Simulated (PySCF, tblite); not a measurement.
Isomers of C5H7ClO2Si. Computed with GFN2-xTB (tblite): harmonic, unscaled wavenumbers at the GFN2-xTB geometry, gas phase. Against measured fundamentals such values can be off by several per cent, at times by over 20. Modes of hydrogen on silicon can be 10 to 20 % off. One conformer each.

Electronic energies: PBE0/pcSseg-1 single points on the GFN2-xTB geometries (PySCF, gas phase).

```json
{"SMILES": "COC(=O)C#CC[SiH2]Cl", "electronic energy, lowest = 0 (kJ/mol)": "60.8"}
{"SMILES": "O=C=C(C=O)[C@H]([SiH3])CCl", "electronic energy, lowest = 0 (kJ/mol)": "141.5"}
{"SMILES": "O=C(O)[C@H]1C=C1[SiH2]CCl", "electronic energy, lowest = 0 (kJ/mol)": "173.4"}
{"SMILES": "O=CO[C@H]1C=C1[SiH2]CCl", "electronic energy, lowest = 0 (kJ/mol)": "236.6"}
{"SMILES": "O=C1CC=CO[Si@@H]1CCl", "electronic energy, lowest = 0 (kJ/mol)": "18.0"}
{"SMILES": "O=C1CC=CO[C@@H]1[SiH2]Cl", "electronic energy, lowest = 0 (kJ/mol)": "0.0"}
```

How do GFN2-xTB zero-point energies change the relative energies?

| SMILES | ZPE (kJ/mol) | of it from modes above 1550 cm⁻¹ | electronic (kJ/mol) | with ZPE, lowest = 0 (kJ/mol) | lowest mode (cm⁻¹) | rings |
| --- | --- | --- | --- | --- | --- | --- |
| O=C1CC=CO[C@@H]1[SiH2]Cl | 282.0 | 138.3 | 0.0 | 0.0 | 34 | 1 |
| O=C1CC=CO[Si@@H]1CCl | 285.6 | 142.6 | 18.0 | 21.6 | 33 | 1 |
| COC(=O)C#CC[SiH2]Cl | 274.6 | 141.1 | 60.8 | 53.4 | 15 | 0 |
| O=C=C(C=O)[C@H]([SiH3])CCl | 273.0 | 134.5 | 141.5 | 132.6 | 32 | 0 |
| O=C(O)[C@H]1C=C1[SiH2]CCl | 272.9 | 142.6 | 173.4 | 164.3 | 35 | 1 |
| O=CO[C@H]1C=C1[SiH2]CCl | 273.1 | 138.9 | 236.6 | 227.7 | 38 | 1 |

The zero-point energies span 12.7 kJ/mol, from `O=C(O)[C@H]1C=C1[SiH2]CCl` to `O=C1CC=CO[Si@@H]1CCl`. The order is unchanged.

And how do the electronic energies of GFN2-xTB itself compare?

`O=C1CC=CO[C@@H]1[SiH2]Cl` 0.0; `O=C1CC=CO[Si@@H]1CCl` 72.5; `COC(=O)C#CC[SiH2]Cl` 85.2; `O=C=C(C=O)[C@H]([SiH3])CCl` 160.4; `O=C(O)[C@H]1C=C1[SiH2]CCl` 275.9; `O=CO[C@H]1C=C1[SiH2]CCl` 302.6 kJ/mol, lowest = 0. Against the energies above, taken from the same isomer `O=C1CC=CO[C@@H]1[SiH2]Cl`, the largest difference is 102.5 kJ/mol.

What do entropy and thermal enthalpy add at 298.15 K and 1 bar (rigid rotor, harmonic oscillator, one conformer each)?

```tsv
SMILES	point group	symmetry number	S (J/(mol K))	H − H(0) (kJ/mol)	ZPE + H − H(0) − TS (kJ/mol)
O=C1CC=CO[C@@H]1[SiH2]Cl	C1	1	422.9	28.57	184.5
O=C1CC=CO[Si@@H]1CCl	C1	1	428.8	29.26	187.0
O=C=C(C=O)[C@H]([SiH3])CCl	C1	1	428.2	30.29	175.6
O=C(O)[C@H]1C=C1[SiH2]CCl	C1	1	446.3	31.58	171.4
O=CO[C@H]1C=C1[SiH2]CCl	C1	1	441.5	31.03	172.5
```

Not tabulated: `COC(=O)C#CC[SiH2]Cl` (lowest mode only 15 cm⁻¹).

Wall times with 16 atoms in the input: PBE0/pcSseg-1 NMR shielding in PySCF (6 runs), 49 to 83 s each. They ran on one thread of Arm Neoverse N1 or Intel Xeon Platinum 8259CL. Each time covers all that its run computed. The hosts were shared with other jobs.
